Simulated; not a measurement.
A set of 12 reactions (isomerisation), with CCSD(T)/CBS values in kJ/mol:

```tsv
reaction	ΔE
`B1C=NC1` → `BN=C=C`	-112.8
`C=CBBr` → `BC(=C)Br`	143.1
`O[SiH2]/C=C/[SeH]` → `C=C[Se][SiH2]O`	-61.0
`O=CO[SiH2]CO` → `O=CC(O)[SiH2]O`	7.9
`O=C1CC=CS1` → `C=CSC#CO`	270.0
`CC[C@@H](C)[C@H](C)CC` → `CC(C)C(C)C(C)C`	4.1
`C[SiH2]NC=S` → `C=NCS[SiH3]`	133.2
`N/C=C/C=O` → `NC1=COC1`	151.9
`N/C=C/C=O` → `CC(O)C#N`	-11.7
`[CH3][Al]([CH3])[CH2]S` → `CCC[S][AlH2]`	-17.4
`O[SiH]1[SiH2]CS1` → `[SiH3]S[SiH]1CO1`	99.4
`[SiH3]N/C=[C]1\[NH][AlH]1` → `[CH3][Al]1[SiH2]N[C]1=N`	-127.4
```

Program: an electronic-structure code. Geometries: PBE0-D4/def2-TZVP. ΔE: electronic, gas phase. CBS: MP2 limit from def2 TZ/QZ plus the TZ coupled-cluster correction, frozen cores. Double bonds are as drawn, so ΔE can hold a change between cis and trans. DFT in def2-TZVPP. B3LYP here is the variant with VWN-RPA as its local correlation; programs differ in this. For Br, Se outer-core shells are correlated without core-valence functions, which leaves a few kJ/mol of doubt a bond. Scalar relativity is left out up to krypton. Each species was taken in one conformer, which may not be the lowest. Close contacts that the SMILES don't draw, and that count in the energies: N···B 1.89 Å in `B1C=NC1`; S···Al 2.52 Å in `[CH3][Al]([CH3])[CH2]S`.

(1) Give the mean, mean absolute and largest difference (level minus CCSD(T)/CBS, kJ/mol) for: PBE-D4, r2SCAN-D4, ωB97X-V, ωB97M-V, PBE, PBE0, B3LYP, MP2/def2-TZVPP, SCS-MP2/def2-TZVPP, CCSD/def2-TZVPP, HF/def2-QZVPP, MP2/def2-QZVPP, SCS-MP2/def2-QZVPP, HF/CBS(def2). (An estimate is asked.)

The largest T1 diagnostic in the set is 0.017, for `BN=C=C` (customary mark 0.02).

CCSD(T)/CBS is a level of theory with its own doubt, and the functionals carry their triple-zeta basis error, so these figures describe this set and don't rank the functionals.

## Answers

(1) Computed: 
```
             level  mean  mean absolute  largest
            PBE-D4   3.2           10.0     45.6
         r2SCAN-D4   5.1           11.5     38.6
           ωB97X-V   1.1            5.2     14.5
           ωB97M-V   1.3            4.2     11.1
               PBE   3.1           10.4     45.8
              PBE0   3.5            8.0     34.9
             B3LYP   1.3           12.7    -41.8
    MP2/def2-TZVPP   0.3            2.9     -9.7
SCS-MP2/def2-TZVPP  -2.1            5.3    -15.1
   CCSD/def2-TZVPP  -1.8            3.5    -10.7
     HF/def2-QZVPP  -1.7           14.2    -36.2
    MP2/def2-QZVPP   1.1            2.9      8.6
SCS-MP2/def2-QZVPP  -1.4            4.6    -10.7
      HF/CBS(def2)  -1.6           14.2    -36.2
```

Wall-clock times of runs on species here (8 to 26 atoms): PBE-D4/def2-TZVPP single point (23 runs), 1.1 to 5.5 s each on 2 to 6 threads, plus one NVIDIA H100 GPU for 2 of the runs; B97M-V/def2-TZVPP single point (11 runs), 2.5 to 14 s each on 2 to 6 threads, plus one NVIDIA H100 GPU for 2 of the runs; MP2/def2-QZVPP single point (23 runs), 5 to 53 s each on 2 to 6 threads, plus one NVIDIA H100 GPU for 2 of the runs; CCSD(T)/def2-TZVPP single point (23 runs), 22 s to 16 min each on 2 to 6 threads, plus one NVIDIA H100 GPU for 2 of the runs. They ran on various AMD EPYC, Arm Neoverse and Intel Xeon processors (where recorded). Some hosts and some GPUs were shared, so the times are rough. The program was a development build.
